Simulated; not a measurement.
The same ligand exchange along the group O, S, Se.

Computed with an electronic-structure code on PBE0-D4/def2-TZVP structures; ΔE is electronic, products minus reactants. CCSD(T)/CBS is the MP2 limit (def2-TZVPP, def2-QZVPP) plus CCSD(T) − MP2 in def2-TZVPP, frozen cores. This one scheme is used for every species. DFT in def2-TZVPP. For Se outer-core shells are correlated without core-valence functions, which leaves a few kJ/mol of doubt a bond. Scalar relativity is left out up to krypton. One conformer a species, not always the lowest.

```csv
reaction,CCSD(T)/CBS(def2) (kJ/mol)
`C[SiH](O)F` + NH₃ → `C[SiH](N)O` + H–F,?
`C[SiH](F)S` + NH₃ → `C[SiH](N)S` + H–F,87
`C[SiH](F)[SeH]` + NH₃ → `C[SiH](N)[SeH]` + H–F,86
```

Q: Fill in the missing values. (Best estimate.)

A: the program gave: `C[SiH](O)F` + NH₃ → `C[SiH](N)O` + H–F: +92.4 kJ/mol.

Largest T1 diagnostic: 0.011, for `C[SiH](F)S`.

Wall-clock times of runs on species here: PBE0-D4/def2-TZVP vibrational analysis (6 runs), 1.2 s to 2.5 min each. They ran on 2 to 4 threads of AMD EPYC 7R13 or Arm Neoverse V2 (where recorded). Some shared hosts; development build.
